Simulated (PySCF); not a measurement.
Screening by computed properties: pick the candidate that meets the target.

All species are isolated and taken at one optimised geometry, non-relativistic unless stated. Electronic properties by PySCF.

The conformers computed, where there is a choice (atom-mapped SMILES and torsion angles):
- `[H]/[N:7]=[CH:6]/[CH:3]([CH:2]=[CH2:1])[CH:4]=[CH2:5]`: C1–C2–C3–C4 -119°, C2–C3–C4–C5 119°, C2–C3–C6–N7 59°
- `[CH3:1][c:2]1[n:3][n:4][c:5]([CH:6]=[O:7])[o:8]1`: N4–C5–C6–O7 180°
- `[CH:1]#[C:2][CH2:3][P@@:4]1(=[O:5])[CH2:6][C@H:7]1[CH3:8]`: C2–C3–P4–O5 71°
- `[CH3:1][CH:2]([CH3:3])[c:4]1[o:5][cH:6][cH:7][p:8]1`: C1–C2–C4–O5 61°
- `[CH3:1][S:2]/[C:3](=[CH:4]\[F:5])[C@@H:6]([CH3:7])[OH:8]`: C1–S2–C3–C4 21°, S2–C3–C6–C7 -60°, H–O8–C6–C3 -63°
- `[CH:1]1=[N:2][C@@H:3]1[CH:4]1[CH2:5][CH2:6][CH2:7]1`: N2–C3–C4–C5 93°

The conformers of `N#CC1CCCC1` aren't listed.

(1) Wanted: electronic spatial extent ⟨r²⟩ about the centre of nuclear charge between 900 bohr² and 1160 bohr² (wB97X-D/def2-SVPD) and lowest singlet excitation above 4.4 eV (TDDFT wB97X-D/def2-SVPD), at GFN2-xTB geometries. Which candidate meets both?
A. `CS/C(=C\F)[C@@H](C)O`
B. `C(c1oc(nn1)C)=O`
C. `[H]/N=C/C(C=C)C=C`
D. `C#CC[P@@]1(=O)C[C@H]1C`
E. `o1ccpc1C(C)C`
F. `C1CC([C@@H]2C=N2)C1`

(2) Wanted: lowest triplet excitation (Tamm–Dancoff) below 4.3 eV (TDA wB97X-D/def2-SVPD) and static isotropic polarisability above 69 au (wB97X-D/def2-SVPD), at GFN2-xTB geometries. Which candidate meets both?
A. `CS/C(=C\F)[C@@H](C)O`
B. `Cc1nnc(C=O)o1`
C. `N#CC1CCCC1`
D. `[H]/N=C/C(C=C)C=C`
E. `C#CC[P@@]1(=O)C[C@H]1C`

(3) Wanted: dipole moment above 1.3 D (wB97X-D/def2-SVPD) and HOMO–LUMO gap below 9.7 eV (wB97X-D/def2-SVPD), at GFN2-xTB geometries. Which candidate meets both?
A. `Cc1nnc(C=O)o1`
B. `C#CC[P@@]1(=O)C[C@H]1C`
C. `[H]/N=C/C(C=C)C=C`
D. `CS/C(=C\F)[C@@H](C)O`

## Answers

(1) E. Computed values:
```csv
species,electronic spatial extent ⟨r²⟩ about the centre of nuclear charge,lowest singlet excitation
C1CC([C@@H]2C=N2)C1,822 bohr²,4.92 eV
[H]/N=C/C(C=C)C=C,857 bohr²,5.12 eV
C(c1oc(nn1)C)=O,944 bohr²,3.81 eV
o1ccpc1C(C)C,1155 bohr²,5.31 eV
C#CC[P@@]1(=O)C[C@H]1C,1171 bohr²,6.50 eV
CS/C(=C\F)[C@@H](C)O,1262 bohr²,5.51 eV
```

(2) A. Computed values:
```csv
species,lowest triplet excitation (Tamm–Dancoff),static isotropic polarisability
Cc1nnc(C=O)o1,3.29 eV,67.4 au
CS/C(=C\F)[C@@H](C)O,4.12 eV,87.0 au
[H]/N=C/C(C=C)C=C,4.40 eV,80.6 au
C#CC[P@@]1(=O)C[C@H]1C,5.51 eV,92.4 au
N#CC1CCCC1,6.62 eV,69.8 au
```

(3) A. Computed values:
| species | dipole moment | HOMO–LUMO gap |
| --- | --- | --- |
| CS/C(=C\F)[C@@H](C)O | 0.91 D | 10.02 eV |
| [H]/N=C/C(C=C)C=C | 1.71 D | 10.56 eV |
| Cc1nnc(C=O)o1 | 2.73 D | 9.35 eV |
| C#CC[P@@]1(=O)C[C@H]1C | 4.32 D | 10.84 eV |

Time and hardware: 7 timed runs behind this (TDDFT wB97X-D/def2-SVPD; inputs of 12 to 17 atoms) needed 46 s to 2.3 min of wall time each (median 60 s), on one thread of Arm Neoverse V1 (where recorded). Some hosts were shared with other jobs.
